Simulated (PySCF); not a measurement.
# Computed properties of Ga(H)(Cl)2(OH2) (Cl2GaH3O), SMILES O.[Cl][GaH][Cl] (of its parts, which are bonded in the computed structure), neutral, multiplicity 1

Ga(H)(Cl)2(OH2) (Cl2GaH3O), SMILES O.[Cl][GaH][Cl] (of its parts, which are bonded in the computed structure), neutral, multiplicity 1. Coordinates come from a B3LYP-D3(BJ)/def2-SVP optimisation. The structure was generated by enumeration; whether it is a known compound was not checked. The values are those of a single conformer. All values are computed for the isolated molecule unless a solvent is named; none is compared with measurement here.

**Structure.** The optimised structure has Cs symmetry. All 15 harmonic modes at B3LYP-D3(BJ)/def2-SVP (PySCF) are real, so it is a minimum.

**Vibrations.** The strongest infrared lines (harmonic, unscaled, degenerate partners summed) lie at 610 cm⁻¹ (441 km/mol, H 86 %, O 12 %), 3784 cm⁻¹ (152 km/mol, H 93 %), 2039 cm⁻¹ (116 km/mol, H 99 %). The softest mode is at 111 cm⁻¹ and the zero-point energy is 21.9 kcal/mol.

**Electronic structure.** M06-2X/def2-TZVP (PySCF) places the frontier levels at -10.00 and 0.22 eV, a gap of 10.22 eV, and gives a dipole moment of 3.42 D and a mean polarisability of 56.0 bohr³. PBE/def2-TZVP (PySCF) at the same geometry gives -7.28 and -1.36 eV, so its gap is 4.30 eV narrower. An orbital gap is neither the optical nor the fundamental gap.

**Excitations.** TDA-CAM-B3LYP/def2-SVPD (PySCF) has S1 at 7.12 eV (174 nm, f = 0.047, weak); the most intense of the 10 singlets computed lies at 7.60 eV (f = 0.13). T1 (TDA) is at 6.53 eV, 0.59 eV under S1. TDA-PBE/def2-SVPD (PySCF) puts S1 at 5.85 eV. No vertical singlet excitation falls in the visible range (under 3.1 eV).

**NMR.** GIAO shifts at KT2/pcSseg-1 (PySCF) (non-relativistic, atoms alike by connectivity averaged): ¹H from 3.2 to 5.9 ppm against TMS. Without spin–orbit terms, shifts of atoms bonded to Cl or Br come out too high.
